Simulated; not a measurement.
Results of the Gaussian-basis code of the program.

A structure relaxed at PBE0-D4/def2-TZVP, charge 0, multiplicity 1:

```xyz
7

F    -0.4471    2.5327    1.7502
Zn   -0.4653    1.0742    0.7811
C    -0.4133   -0.5284   -0.2802
S     1.2595   -1.2318   -0.3613
H    -0.8290   -0.3997   -1.2794
H    -1.0113   -1.2919    0.2227
H     1.9065   -0.1550   -0.8331
```

Question: Give its formula and SMILES.

Answer: CH3FSZn, `[F][Zn][CH2]S`.

Question: Summarise the bond lengths by kind.

Answer: 1 × F–Zn 1.751 Å; 1 × C–Zn 1.923 Å; 1 × C–S 1.816 Å; 2 × C–H 1.090 to 1.092 Å; 1 × H–S 1.342 Å.

Wall times of runs on this molecule (7 atoms): PBE0-D4/def2-TZVP relaxation, 19 s; PBE0-D4/def2-TZVP vibrational analysis, 78 s. They ran on 4 threads (processor not recorded). The program was a development build.
